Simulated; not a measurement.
Species: CH4BO3 (charge 0, doublet). It need not be the lowest isomer of its formula. 
Structure (B3LYP-D3(BJ)/def2-TZVP minimum search):
```xyz
9

C      1.7650    -0.5270    -0.6187
O      0.4774    -0.8279    -0.3128
B     -0.4325     0.0936     0.1369
O     -0.0279     1.3930     0.3167
O     -1.6900    -0.3949     0.3692
H      2.3819    -1.3713    -0.8771
H      2.1454     0.4587    -0.4001
H     -0.6951     2.0052     0.6341
H     -2.3350     0.2409     0.6861
```
Charge 0, spin multiplicity 2.

Atomisation energy built up term by term with the program (kcal/mol; UHF references for open shells; valence terms freeze the core; atomic spin-orbit terms are left out). CBS(X,Y): correlation extrapolated as X^-3; Hartree-Fock from the larger set.

```json
[
 {"term": "Hartree-Fock", "basis": "cc-pVQZ", "kcal/mol": "(withheld)"},
 {"term": "CCSD correlation", "basis": "CBS(cc-pVTZ,cc-pVQZ)", "kcal/mol": "235.34"},
 {"term": "(T)", "basis": "CBS(cc-pVTZ,cc-pVQZ)", "kcal/mol": "(withheld)"},
 {"term": "core correlation", "basis": "cc-pwCVTZ", "kcal/mol": "3.65"},
 {"term": "scalar relativity (X2C)", "basis": "cc-pVTZ-DK against cc-pVTZ", "kcal/mol": "-1.13"},
 {"term": "sum: De", "basis": "", "kcal/mol": "(withheld)"}
]
```

Task: Some entries are withheld; supply them.

Result: 
- Hartree-Fock, kcal/mol: 652.66
- (T), kcal/mol: 16.58
- sum: De, kcal/mol: 907.1
